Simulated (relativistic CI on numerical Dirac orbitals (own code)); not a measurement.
**Sensitivity of the levels of Rf85+ to α and to the nuclear radius**

Computed by Dirac-Coulomb-Breit CI, separate exchange-only KLI orbitals for each configuration, derivatives by finite differences, unscaled Slater integrals, QED left out (own radial code, finite nucleus).

CI space (outside the closed core [Ne]): 3s²3p⁶3d, 3s²3p⁵3d², 3s3p⁶3d², 3s²3p⁶4s, 3s²3p⁶4p, 3p⁶3d³, 3p⁵3d⁴. Double excitations out of closed p, d and f shells are left out; levels of such configurations are missing from the list, as are those of other unlisted configurations, and high levels can miss mixing partners.

With x = (α/α₀)² − 1 an excitation energy changes as ω = ω₀ + qx; K = 2q/ω₀ is the relative enhancement. Terms are leading LS components, so labels can repeat. The field-shift factor is F = δν/δ⟨r²⟩ for the transition from the lowest level.

Lowest level 3s²3p⁶3d ²D3/2.

| Level | ω₀ (cm⁻¹) | q (cm⁻¹) | F (GHz/fm²) |
| --- | --- | --- | --- |
| 3s²3p⁶3d ²D5/2 | 3007192 | 3.144e+06 | 473 |
| 3s²3p⁵3d² ⁴D°3/2 | 3253072 | 397700 | 361 |
| 3s²3p⁵3d² ⁴D°1/2 | 3318835 | 424900 | 366 |
| 3s²3p⁵3d² ⁴F°5/2 | 3339148 | 388200 | 363 |
| 3s²3p⁵3d² ²G°7/2 | 3346649 | 365100 | 361 |
| 3s²3p⁵3d² ²P°3/2 | 3678170 | 434100 | 375 |
| 3s²3p⁵3d² ⁴D°5/2 | 6177210 | 3.524e+06 | 831 |
| 3s²3p⁵3d² ⁴G°9/2 | 6212085 | 3.49e+06 | 830 |
| 3s²3p⁵3d² ⁴F°7/2 | 6268899 | 3.511e+06 | 834 |
| 3s²3p⁵3d² ⁴D°3/2 | 6330422 | 3.532e+06 | 833 |
| 3s²3p⁵3d² ²H°11/2 | 6338320 | 3.465e+06 | 833 |
| 3s²3p⁵3d² ⁴P°5/2 | 6344306 | 3.518e+06 | 835 |
| 3s²3p⁵3d² ²G°7/2 | 6368645 | 3.498e+06 | 835 |
| 3s²3p⁵3d² ²S°1/2 | 6468756 | 3.535e+06 | 837 |
| 3s²3p⁵3d² ²G°7/2 | 6515259 | 3.515e+06 | 842 |
| 3s²3p⁵3d² ⁴D°5/2 | 6541103 | 3.535e+06 | 844 |
| 3s²3p⁵3d² ²G°9/2 | 6567114 | 3.499e+06 | 841 |
| 3s²3p⁵3d² ⁴S°3/2 | 6595920 | 3.553e+06 | 846 |
| 3s²3p⁵3d² ²D°3/2 | 6824839 | 3.569e+06 | 811 |
| 3s²3p⁵3d² ²F°5/2 | 6887205 | 3.536e+06 | 847 |
| 3s²3p⁵3d² ²P°1/2 | 6954703 | 3.545e+06 | 833 |
| 3s²3p⁵3d² ⁴G°11/2 | 9201717 | 6.613e+06 | 1300 |
| 3s²3p⁵3d² ²D°5/2 | 9320796 | 6.65e+06 | 1310 |

At this charge energies of transitions that change n are usually good to better than 1 %, and those within a shell (Δn = 0) to a few per cent.

**Question.** Which transition from the lowest level has the largest |K|?

**Answer.** 3s²3p⁶3d ²D5/2 at 3007192 cm⁻¹, K = 2.09.
